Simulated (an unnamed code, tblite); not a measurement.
Cost and result up the ladder for HfCp2(CN)2 (C12H10HfN2) (25 atoms). The state is a singlet with charge 0. Geometry: PBE-D4/def2-SVP.

Cartesian coordinates in Å:
```
Hf -0.349 0.186 -0.106
C 1.960 -0.279 -0.969
C 1.700 1.093 -1.251
C 0.651 1.153 -2.222
C 0.262 -0.180 -2.534
C 1.059 -1.069 -1.747
H 2.726 -0.662 -0.283
H 2.206 1.957 -0.802
H 0.215 2.070 -2.635
H -0.523 -0.476 -3.240
H 1.001 -2.165 -1.760
C 0.380 -1.459 1.621
C -1.044 -1.501 1.649
C -1.513 -0.234 2.109
C -0.380 0.584 2.395
C 0.792 -0.164 2.079
H 1.043 -2.283 1.329
H -1.673 -2.346 1.348
H -2.565 0.064 2.209
H -0.409 1.613 2.769
H 1.827 0.180 2.202
C -0.863 2.353 0.089
N -1.142 3.496 0.177
C -2.189 -0.729 -0.988
N -3.172 -1.203 -1.437
```

The unnamed code on 2 threads of AMD EPYC 7R13 on a shared host and a share (18 GiB) of an NVIDIA H100 80GB HBM3; xTB runs through tblite on one thread. Times are rough, summed over both states, and most runs start from the orbitals of an earlier one. PBE0-D4/def2-TZVP serves as the yardstick here, not as an exact answer. The other state is a doublet.

In the def2 sets Hf takes a core potential; there is no spin–orbit coupling. The xTB rows come from tblite. Single mean-field runs in def2-TZVP are fitted with def2-universal-jkfit.

Raw xTB energies of ions are shifted by several eV.

```
                          level  functions  wall time  vertical IE (eV)  difference from PBE0-D4/def2-TZVP (eV)
                       GFN1-xTB         85          -             13.58                                    4.32
                       GFN2-xTB         75          -             12.47                                    3.21
              PBE0-D4/def2-TZVP        534      8.7 s              9.26                                    0.00
 PBE-D4/def2-TZVP (with forces)        534      8.7 s              8.93                                   -0.33
BLYP-D4/def2-TZVP (with forces)        534      9.7 s              8.79                                   -0.47
```

Wall-clock times with 25 atoms in the input: PBE0-D4/def2-TZVP single point in the unnamed code (2 runs), 2.6 to 6 s each on one NVIDIA H100 GPU, with 2 threads; PBE-D4/def2-TZVP single point in the unnamed code (2 runs), 4.1 to 4.6 s each on one NVIDIA H100 GPU, with 2 threads; BLYP-D4/def2-TZVP single point in the unnamed code (2 runs), 3.7 to 6 s each on one NVIDIA H100 GPU, with 2 threads. They ran on 2 threads of AMD EPYC 7R13, plus one NVIDIA H100 GPU. Each time covers all that its run computed. The machines and some GPUs were shared, so the times are rough. The unnamed code was a development build.
